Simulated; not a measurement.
C2H7NSi can be A, `C/N=C\[SiH3]`, or B, `C=C(N)[SiH3]`.

Program: an electronic-structure code. Geometries: PBE0-D4/def2-TZVP. ΔE: electronic, gas phase. CCSD(T)/CBS is the MP2 limit (def2-TZVPP, def2-QZVPP) plus CCSD(T) − MP2 in def2-TZVPP, frozen cores. DFT in def2-TZVPP. B3LYP here is the variant with VWN-RPA as its local correlation; programs differ in this. One conformer a species, not always the lowest.

A:

Z-matrix (Å, degrees):
```
C
N 1 1.436
H 1 1.094 2 108.8
H 1 1.094 2 108.8 3 115.9
H 1 1.100 2 114.9 3 -122.0
C 2 1.266 1 119.6 3 121.9
Si 6 1.905 2 128.5 1 0.0
H 6 1.096 2 115.3 1 180.0
H 7 1.487 6 111.6 2 -60.6
H 7 1.487 6 111.6 2 61.1
H 7 1.485 6 107.0 2 -179.8
```

B:

Z-matrix (Å, degrees):
```
Si
C 1 1.873
H 1 1.491 2 109.5
H 1 1.487 2 111.1 3 118.3
H 1 1.483 2 109.2 3 -120.2
N 2 1.386 1 116.8 3 -53.8
C 2 1.339 1 119.2 3 130.9
H 6 1.007 2 116.5 1 34.0
H 6 1.009 2 115.9 1 169.6
H 7 1.081 2 120.9 1 -0.8
H 7 1.088 2 122.0 1 178.2
```

(1) Which isomer does CCSD(T)/CBS put lower? Give the gap. (An estimate is asked.)

(2) Give E(B) − E(A) in kJ/mol with r2SCAN-D4, MP2/def2-TZVPP, PBE0-D4, B2PLYP, CCSD(T)/def2-TZVPP, PBE-D4, B3LYP. (An estimate is asked.)

(3) Does the order hold for the free energy at 298.15 K (harmonic terms from PBE0-D4)? (An estimate is asked.)

Largest T1 diagnostic: 0.012.

Results:

(1) The calculation gave: B, by 42.1 kJ/mol.

(2) Computed: r2SCAN-D4 -44.7, MP2/def2-TZVPP -44.1, PBE0-D4 -45.2, B2PLYP -41.2, CCSD(T)/def2-TZVPP -37.1, PBE-D4 -41.3, B3LYP -41.1. None reverses the order clearly.

(3) The program gave: Yes: G(B) − G(A) = -39.1 kJ/mol, for one conformer each.

At CCSD(T), def2-SVP lies +14.8 kJ/mol from the extrapolated value and def2-TZVPP +5.0 kJ/mol. From r2SCAN to r2SCAN0 (25 % exact exchange), in def2-TZVPP and without D4, E(B) − E(A) moves by −3.2 kJ/mol.

Wall times of runs on species here (11 atoms): PBE-D4/def2-TZVPP single point (2 runs), 2.9 to 3.6 s each; PBE0-D4/def2-TZVPP single point (2 runs), 3 to 3.8 s each; r2SCAN-D4/def2-TZVPP single point (2 runs), 4.8 to 7.5 s each; PBE0-D4/def2-TZVP relaxation (2 runs), 24 to 33 s each; PBE0-D4/def2-TZVP vibrational analysis (2 runs), 2.5 to 3.1 min each; CCSD(T)/def2-TZVPP single point (2 runs), 4.6 to 8.3 min each. They ran on 2 threads of AMD EPYC 7B13 or Arm Neoverse V1. The hosts were shared, so the times are rough. The program was a development build.
